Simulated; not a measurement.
ZnMe(nPr) (C4H10Zn), relaxed as a singlet with RKS PBE-D4/def2-SVP, starting from the GFN2-xTB geometry. Force threshold 0.02 eV/Å.

Start:

```
atom   x (Å)   y (Å)   z (Å)
  C1  -2.962  -1.940  -0.626
  C2   0.701  -0.386   0.415
  C3   0.780   1.080  -0.018
  C4   2.127   1.698   0.357
 Zn5  -1.111  -1.245  -0.068
  H6  -3.151  -1.760  -1.681
  H7  -3.756  -1.453  -0.068
  H8  -3.059  -3.009  -0.460
  H9   1.526  -0.925  -0.056
 H10   0.883  -0.435   1.490
 H11  -0.016   1.659   0.460
 H12   0.645   1.163  -1.100
 H13   2.940   1.155  -0.120
 H14   2.176   2.738   0.040
 H15   2.276   1.659   1.434
```

```tsv
step	energy (eV)	largest force component (eV/Å)	SCF passes
1	-52707.1199	1.615	20
2	-52707.3185	0.717	19
3	-52707.3451	0.085	20
4	-52707.3464	0.021	20
5	-52707.3469	0.026	20
6	-52707.3471	0.023	20
7	-52707.3472	0.005	20
```

Force components are those of the run's own axes.

End:

```xyz
15

C    -2.871   -1.928   -0.594
C     0.584   -0.371    0.365
C     0.770    1.105   -0.028
C     2.136    1.676    0.365
Zn   -1.147   -1.150   -0.116
H    -3.095   -1.784   -1.672
H    -3.698   -1.466   -0.016
H    -2.891   -3.020   -0.392
H     1.387   -0.988   -0.101
H     0.727   -0.488    1.464
H    -0.028    1.726    0.436
H     0.631    1.227   -1.126
H     2.959    1.108   -0.117
H     2.244    2.741    0.071
H     2.293    1.612    1.462
```

By distances, no bond broke or formed. The bond that changes most is C1–Zn5, from 2.05 to 1.95 Å (atoms count from 1).

No frequencies were taken in this run, so the end may be a saddle point.

It took 8.5 s on 4 threads of AMD EPYC 7B13 on a shared host.
